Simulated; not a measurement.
Reactions of FGaH3NS (`[NH2][Ga]([F])[SH]`).

Program: an electronic-structure code. Geometries: PBE0-D4/def2-TZVP. ΔE: electronic, gas phase. CCSD(T)/CBS adds triple-zeta CCSD(T) − MP2 to the extrapolated MP2 energy (def2 sets, frozen cores). This one scheme is used for every species, atoms too. Functionals use def2-TZVPP. No spin–orbit coupling; open shells (•) take unrestricted orbitals. Spin–orbit coupling would lower the free atoms: a little for F, S; clearly for Ga. For Ga, Ge, Se outer-core shells are correlated without core-valence functions, so the limit isn't a true one: a few kJ/mol of doubt a bond, and 10 to 20 or more in all where bonds break to atoms. Scalar relativity is left out up to krypton. One conformer a species, not always the lowest.

```csv
reaction,r2SCAN-D4 (kJ/mol)
`[NH2][Ga]([F])[SH]` + HCl → `[NH2][Ga]([F])[Cl]` + H₂S,-25
`[NH2][Ga]([F])[SH]` → F• + Ga• + 3 H• + N• + S•,2236
`[NH2][Ga]([F])[SH]` + `F[SiH3]` → `[NH2][Ga]([SH])[SiH2]F` + H–F,75
`[NH2][Ga]([F])[SH]` + GeH₄ → `[NH2][Ga]([F])[GeH3]` + H₂S,41
`[NH2][Ga]([F])[SH]` + H₂S → `[NH2][Ga]([SH])[SH]` + H–F,2
`[NH2][Ga]([F])[SH]` + CH₃OH → `C[O][Ga]([F])[SH]` + NH₃,-16
`[NH2][Ga]([F])[SH]` + H–F → `[NH2][Ga]([F])[F]` + H₂S,9
`[NH2][Ga]([F])[SH]` + H₂S → `[F][Ga]([SH])[SH]` + NH₃,-55
`[NH2][Ga]([F])[SH]` + `CC[BH][GeH3]` → `[NH2][Ga]([F])[GeH3]` + `CCBS`,-68
`[NH2][Ga]([F])[SH]` + H₂Se → `[F][Ga]([SH])[SeH]` + NH₃,-69
```

(1) Give the CCSD(T)/CBS values in the same order. (Estimate.)

Largest T1 diagnostic: 0.014, for `C[O][Ga]([F])[SH]`.

Answers

(1) The calculation gave: -23, 2248, 69, 38, -7, -12, 16, -48, -63, -64 kJ/mol.

Wall-clock times of runs on species here (2 to 13 atoms): PBE0-D4/def2-TZVPP single point (19 runs), 0.15 to 4.6 s each on 2 to 4 threads; PBE0-D4/def2-TZVP vibrational analysis (17 runs), 1.2 s to 4.3 min each on 2 to 4 threads, plus one NVIDIA H100 GPU for 2 of the runs. They ran on various AMD EPYC and Arm Neoverse processors (where recorded). Some hosts and some GPUs were shared with other jobs. The program was a development build.
